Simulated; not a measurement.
## Molecular dynamics of AlH₉N₂O

Input file:

```yaml
crystal:
  periodic: [false, false, false]
  atoms:
    - { symbol: Al, position_ang: [-1.526285, -0.362373, -0.728088] }
    - { symbol: "N", position_ang: [0.369611, -1.089886, -0.59792] }
    - { symbol: H, position_ang: [-1.718657, -0.126041, -2.303884] }
    - { symbol: H, position_ang: [-2.3994, -1.49888, -0.005456] }
    - { symbol: H, position_ang: [0.560157, 1.214306, 0.960794] }
    - { symbol: O, position_ang: [-1.156298, 1.067608, 0.235445] }
    - { symbol: H, position_ang: [0.89629, -0.435889, 0.019376] }
    - { symbol: "N", position_ang: [1.537764, 1.069798, 1.233767] }
    - { symbol: H, position_ang: [0.8441, -1.125849, -1.500231] }
    - { symbol: H, position_ang: [0.414789, -2.022682, -0.187619] }
    - { symbol: H, position_ang: [-1.801513, 1.747479, 0.436234] }
    - { symbol: H, position_ang: [2.24711, 1.220028, 0.532237] }
    - { symbol: H, position_ang: [1.732331, 0.342379, 1.905345] }
basis:
  gaussian: { orbitals: def2-SVP }
hamiltonian:
  xc: pbe0
  dispersion: d4
md:
  timestep: 0.5
  n_steps: 200
  ensemble: nve
  temperature: 100.0
  initial_velocities: maxwell_boltzmann
  seed: 4039
```

Launched with:

```bash
$ dft run input.yaml --threads 2 --pin off --max-ram 3072MiB --backend cpu --events-out ev --progress --plain --runs-dir out
```

It starts at the highest image of a converged band. Of that band: The top lies less than 8 meV above the higher end, about what the thresholds resolve: that end is a shoulder or a very shallow well. A vibrational analysis at the climbing image gives one clearly imaginary mode, 402i cm⁻¹: a first-order saddle point.

Output, in part (step lines, the closing report, with atoms numbered from 0):

```
md step     0: t =     0.00 fs  T =   100.0 K  F+E_penalty+E_count = -11758.13590621 eV  E_kin = 0.142186 eV  conserved = -11757.99372021 eV  (25 SCF iters)
md step     1: t =     0.50 fs  T =    97.1 K  F+E_penalty+E_count = -11758.13163483 eV  E_kin = 0.138001 eV  conserved = -11757.99363423 eV  (28 SCF iters)
md step     2: t =     1.00 fs  T =    89.2 K  F+E_penalty+E_count = -11758.12016616 eV  E_kin = 0.126840 eV  conserved = -11757.99332653 eV  (28 SCF iters)
md step     3: t =     1.50 fs  T =    79.8 K  F+E_penalty+E_count = -11758.10635897 eV  E_kin = 0.113416 eV  conserved = -11757.99294317 eV  (28 SCF iters)
md step     4: t =     2.00 fs  T =    72.7 K  F+E_penalty+E_count = -11758.09613343 eV  E_kin = 0.103427 eV  conserved = -11757.99270654 eV  (23 SCF iters)
md step     5: t =     2.50 fs  T =    70.6 K  F+E_penalty+E_count = -11758.09311556 eV  E_kin = 0.100354 eV  conserved = -11757.99276169 eV  (21 SCF iters)
md step     6: t =     3.00 fs  T =    72.7 K  F+E_penalty+E_count = -11758.09648485 eV  E_kin = 0.103425 eV  conserved = -11757.99305950 eV  (23 SCF iters)
md step     7: t =     3.50 fs  T =    76.2 K  F+E_penalty+E_count = -11758.10170010 eV  E_kin = 0.108302 eV  conserved = -11757.99339845 eV  (28 SCF iters)
[... lines left out ...]
Total energy: -11758.23416789 eV, -432.1071356524 hartree
Atom 0 at    -1.437615    -0.389441    -0.568231 Å, force    -0.092249     0.701425     0.234514 eV/Å
Atom 1 at     0.469866    -1.016525    -0.720961 Å, force    -0.610128    -0.209378    -0.300652 eV/Å
Atom 2 at    -2.054263    -0.359291    -2.040947 Å, force    -0.006653    -0.171622    -0.155103 eV/Å
Atom 3 at    -1.938258    -1.452742     0.517133 Å, force    -0.107099    -0.143213     0.034902 eV/Å
Atom 4 at     0.511542     1.304937     1.101793 Å, force    -0.484366    -0.037355    -0.329541 eV/Å
Atom 5 at    -1.231703     1.271399     0.073529 Å, force     0.088082    -0.438842    -0.041910 eV/Å
Atom 6 at     1.027103    -0.384008    -0.087765 Å, force     0.212979    -0.148666     0.054348 eV/Å
Atom 7 at     1.379903     0.762602     1.161460 Å, force     1.685157     1.639569     1.747263 eV/Å
Atom 8 at     0.816573    -1.048893    -1.681076 Å, force     0.129789     0.100970     0.196761 eV/Å
Atom 9 at     0.447187    -1.969782    -0.349552 Å, force     0.274831     0.174735    -0.026505 eV/Å
Atom 10 at    -2.007209     1.837678     0.023863 Å, force     0.116858    -0.008259     0.005061 eV/Å
Atom 11 at     2.112116     1.516251     1.198631 Å, force    -0.548160    -0.580058    -1.112174 eV/Å
Atom 12 at     1.484275     0.610011     2.180228 Å, force    -0.659040    -0.879304    -0.306965 eV/Å
Dipole moment:     0.925286     0.077106     0.218156 e Å
```

The steps, from the saved trajectory:

```json
{"time (fs)": "0", "T (K)": "100", "potential energy less start (eV)": "0.000", "conserved less start (meV/atom)": "0.00"}
{"time (fs)": "3", "T (K)": "73", "potential energy less start (eV)": "0.039", "conserved less start (meV/atom)": "0.05"}
{"time (fs)": "6", "T (K)": "51", "potential energy less start (eV)": "0.070", "conserved less start (meV/atom)": "0.07"}
{"time (fs)": "9", "T (K)": "72", "potential energy less start (eV)": "0.040", "conserved less start (meV/atom)": "0.01"}
{"time (fs)": "12", "T (K)": "61", "potential energy less start (eV)": "0.057", "conserved less start (meV/atom)": "0.04"}
{"time (fs)": "15", "T (K)": "46", "potential energy less start (eV)": "0.077", "conserved less start (meV/atom)": "0.07"}
{"time (fs)": "18", "T (K)": "71", "potential energy less start (eV)": "0.041", "conserved less start (meV/atom)": "0.02"}
{"time (fs)": "21", "T (K)": "90", "potential energy less start (eV)": "0.014", "conserved less start (meV/atom)": "0.04"}
{"time (fs)": "24", "T (K)": "122", "potential energy less start (eV)": "-0.030", "conserved less start (meV/atom)": "0.07"}
{"time (fs)": "27", "T (K)": "202", "potential energy less start (eV)": "-0.145", "conserved less start (meV/atom)": "0.02"}
{"time (fs)": "30", "T (K)": "273", "potential energy less start (eV)": "-0.245", "conserved less start (meV/atom)": "0.01"}
{"time (fs)": "33", "T (K)": "247", "potential energy less start (eV)": "-0.209", "conserved less start (meV/atom)": "0.03"}
{"time (fs)": "36", "T (K)": "165", "potential energy less start (eV)": "-0.092", "conserved less start (meV/atom)": "0.02"}
{"time (fs)": "39", "T (K)": "124", "potential energy less start (eV)": "-0.033", "conserved less start (meV/atom)": "0.08"}
{"time (fs)": "42", "T (K)": "244", "potential energy less start (eV)": "-0.204", "conserved less start (meV/atom)": "0.00"}
{"time (fs)": "45", "T (K)": "269", "potential energy less start (eV)": "-0.241", "conserved less start (meV/atom)": "-0.01"}
{"time (fs)": "48", "T (K)": "159", "potential energy less start (eV)": "-0.083", "conserved less start (meV/atom)": "0.06"}
{"time (fs)": "51", "T (K)": "101", "potential energy less start (eV)": "-0.001", "conserved less start (meV/atom)": "0.05"}
{"time (fs)": "54", "T (K)": "151", "potential energy less start (eV)": "-0.073", "conserved less start (meV/atom)": "0.01"}
{"time (fs)": "57", "T (K)": "232", "potential energy less start (eV)": "-0.187", "conserved less start (meV/atom)": "0.05"}
{"time (fs)": "60", "T (K)": "307", "potential energy less start (eV)": "-0.295", "conserved less start (meV/atom)": "-0.01"}
{"time (fs)": "63", "T (K)": "238", "potential energy less start (eV)": "-0.196", "conserved less start (meV/atom)": "0.03"}
{"time (fs)": "66", "T (K)": "169", "potential energy less start (eV)": "-0.097", "conserved less start (meV/atom)": "0.08"}
{"time (fs)": "69", "T (K)": "232", "potential energy less start (eV)": "-0.188", "conserved less start (meV/atom)": "0.01"}
{"time (fs)": "72", "T (K)": "254", "potential energy less start (eV)": "-0.218", "conserved less start (meV/atom)": "0.03"}
{"time (fs)": "75", "T (K)": "226", "potential energy less start (eV)": "-0.178", "conserved less start (meV/atom)": "0.03"}
{"time (fs)": "78", "T (K)": "166", "potential energy less start (eV)": "-0.094", "conserved less start (meV/atom)": "0.02"}
{"time (fs)": "81", "T (K)": "114", "potential energy less start (eV)": "-0.019", "conserved less start (meV/atom)": "0.06"}
{"time (fs)": "84", "T (K)": "99", "potential energy less start (eV)": "0.002", "conserved less start (meV/atom)": "0.05"}
{"time (fs)": "87", "T (K)": "130", "potential energy less start (eV)": "-0.042", "conserved less start (meV/atom)": "0.03"}
{"time (fs)": "90", "T (K)": "180", "potential energy less start (eV)": "-0.113", "conserved less start (meV/atom)": "0.05"}
{"time (fs)": "93", "T (K)": "253", "potential energy less start (eV)": "-0.218", "conserved less start (meV/atom)": "0.03"}
{"time (fs)": "96", "T (K)": "263", "potential energy less start (eV)": "-0.231", "conserved less start (meV/atom)": "0.00"}
{"time (fs)": "99", "T (K)": "182", "potential energy less start (eV)": "-0.116", "conserved less start (meV/atom)": "0.05"}
```

The run went to its last step. The conserved energy stayed within 0.092 meV per atom of its start (net change 0.031 meV per atom), so the integration is sound. The kinetic energy rose, since the run started high on the potential surface and went downhill. It ends in pieces (AlH6NO + H3N), so much of that is their flight and rotation, not heat. A run of 0.1 ps of so small a system gives no equilibrium averages. The orbitals stay closed-shell, which can raise the energy where a bond breaks towards radicals; this wasn't checked here.

The same pairs are bonded in the first frame and the last. Pairs count as bonded within 1.25 times the sum of covalent radii (0.12 Å more for H–H).

Last frame:

```xyz
13
Properties=species:S:1:pos:R:3
Al -1.438 -0.389 -0.568
N 0.470 -1.016 -0.721
H -2.054 -0.359 -2.041
H -1.938 -1.453 0.517
H 0.511 1.305 1.102
O -1.232 1.271 0.073
H 1.027 -0.384 -0.088
N 1.380 0.763 1.161
H 0.817 -1.049 -1.681
H 0.447 -1.970 -0.350
H -2.007 1.838 0.024
H 2.112 1.516 1.199
H 1.484 0.610 2.180
```

The run took 4.5 min on 2 threads of Intel(R) Xeon(R) 6975P-C (Granite Rapids) (shared host), peak memory 0.24 GiB.
